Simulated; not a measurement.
The gradient vanishes at this geometry of BH2O3 (point group Cs).

```xyz
6

O      1.6004    -0.4171     0.0567
B      0.3128     0.0548     0.0224
O     -0.7054    -0.8580    -0.1114
O      0.0795     1.3892     0.1197
H     -0.4298    -1.7788    -0.1720
H     -0.8574     1.6100     0.0845
```
Charge 0, spin multiplicity 2.

Task: Minimum or saddle, according to B3LYP (VWN5)/def2-TZVP, unrestricted as run?

Result: Minimum. Modes (cm⁻¹): 355, 364, 414, 448, 648, 873, 977, 989, 1341, 1474, 3831, 3831. Another start of this set ends 0.29 kcal/mol lower at this level (same bonds; that end against this one: another conformation or arrangement; C2v). At this point <S²> = 0.75.
